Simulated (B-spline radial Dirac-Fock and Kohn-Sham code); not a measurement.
# Hs³⁺: scattering cross sections and density moments

System: Hs³⁺ in the configuration [Rn] 5f14 6d4 7s1 (predicted ground configuration).

Input of the calculation (task.json; shells as n, l, electrons):

```json
{"items": [{
  "Z": 108,
  "q": 3,
  "cfg": [[1, 0, 2], [2, 0, 2], [2, 1, 6], [3, 0, 2], [3, 1, 6], [3, 2, 10], [4, 0, 2], [4, 1, 6], [4, 2, 10], [4, 3, 14], [5, 0, 2], [5, 1, 6], [5, 2, 10], [5, 3, 14], [6, 0, 2], [6, 1, 6], [6, 2, 4], [7, 0, 1]],
  "A": 269,
  "rrms": 5.9666,
  "do": ["scatter"],
  "s": [0.0, 0.05, 0.1, 0.15, 0.2, 0.25, 0.3, 0.35, 0.4, 0.45, 0.5, 0.6, 0.7, 0.8, 0.9, 1.0, 1.1, 1.2, 1.4, 1.6, 1.8, 2.0, 2.5, 3.0, 3.5, 4.0, 5.0, 6.0],
  "pz": [0, 0.1, 0.14, 0.18, 0.25, 0.34, 0.46, 0.63, 0.85, 1.2, 1.6, 2.1, 2.9, 3.9, 5.3, 7.2, 9.8, 13.0, 18.0, 24.0, 33.0],
  "hv_scatter": [2000, 5000, 8047.8, 10000, 17479.3, 20000, 30000, 500000]
}]}
```

Run with: `python xray_run.py task.json out`

Model: relativistic Hartree-Fock (Dirac-Fock) wave functions, averaged over the configuration. Program: a radial B-spline solver.

| Property | Result |
| --- | --- |
| Sum of ⟨r⟩ | 52.31 bohr |
| Sum of ⟨r²⟩ | 55.32 bohr² |
| Sum of ⟨1/r⟩ | 1077.6 per bohr |
| Langevin diamagnetic susceptibility | -43.8 × 10⁻⁶ cm³/mol |
| Lamb shielding (α²/3)Σ⟨1/r⟩ | 19130 ppm |

Coherent scattering is the Thomson cross section weighted by f₀², without anomalous dispersion; incoherent scattering is Klein-Nishina weighted by S. The Lamb formula is the non-relativistic shielding expression. Electron correlation is left out.

```
hν (keV)  coherent (b)  incoherent (b)  incoherent per electron (b)
       2          6704           2.877                       0.0274
       5          4998           9.019                       0.0859
  8.0478          3694           14.15                        0.135
      10          3104           16.93                        0.161
 17.4793          1813           25.12                        0.239
      20          1563           27.21                        0.259
      30         942.6           33.04                        0.315
     500         9.136           29.26                        0.279
```

Incoherent scattering overtakes coherent scattering between 30 and 500 keV.
